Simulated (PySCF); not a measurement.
Proton affinity (−ΔH): calculation against experiment

Level of theory: ωB97X-D3(BJ)/def2-TZVP single points in PySCF, grid level 2; every species was optimised with PBE0-D3(BJ)/def2-SVP. ωB97X-D3(BJ) is ωB97X-V with D3(BJ) in place of VV10. Zero-point and thermal terms (298.15 K, 1 bar) come from unscaled PBE0-D3(BJ)/def2-SVP harmonic frequencies, with soft modes damped to free rotors in the entropy.

```jsonl
{"molecule": "formaldehyde, C=O (CH2O)", "computed / kJ/mol": "720", "measured / kJ/mol": "713", "difference": "7"}
{"molecule": "methoxyacetonitrile, COCC#N (C3H5NO)", "computed / kJ/mol": "784", "measured / kJ/mol": "758", "difference": "26"}
{"molecule": "acrylonitrile, C=CC#N (C3H3N)", "computed / kJ/mol": "800", "measured / kJ/mol": "784", "difference": "15"}
{"molecule": "methyl propionate, CCC(=O)OC (C4H8O2)", "computed / kJ/mol": "824", "measured / kJ/mol": "830", "difference": "-6"}
{"molecule": "4-fluoroaniline, Nc1ccc(F)cc1 (C6H6FN)", "computed / kJ/mol": "881", "measured / kJ/mol": "872", "difference": "10"}
{"molecule": "2-fluoropyridine, Fc1ccccn1 (C5H4FN)", "computed / kJ/mol": "898", "measured / kJ/mol": "885", "difference": "14"}
{"molecule": "4-aminopyrazole, Nc1cn[nH]c1 (C3H5N3)", "computed / kJ/mol": "928", "measured / kJ/mol": "908", "difference": "20"}
{"molecule": "CCN(C)C (C4H11N)", "computed / kJ/mol": "973", "measured / kJ/mol": "960", "difference": "13"}
```

Measured values: NIST Chemistry WebBook, evaluated or the median of agreeing entries. Evaluated proton affinities, basicities and acidities carry uncertainties of about 8 kJ/mol, some more. Mean signed difference 12.3 kJ/mol, mean absolute 13.7 kJ/mol, over these rows.

methoxyacetonitrile: the gap is larger than usual, and may come from another state, site, conformer or species, from the functional or basis, or from an outlying measurement.

Task: What do calculation and experiment give for butyraldehyde, `CCCC=O` (C4H8O)?

Result: Computed 802 kJ/mol, measured 793 kJ/mol.

Differences come from unrounded values, so a last digit can differ from that of the printed terms.

Timing: 9 timed runs behind this (inputs of 4 to 16 atoms) took 17 s to 93 min of wall time each (median 10 min), on one thread of various Arm Neoverse and Intel Xeon processors. The hosts were shared with other jobs.
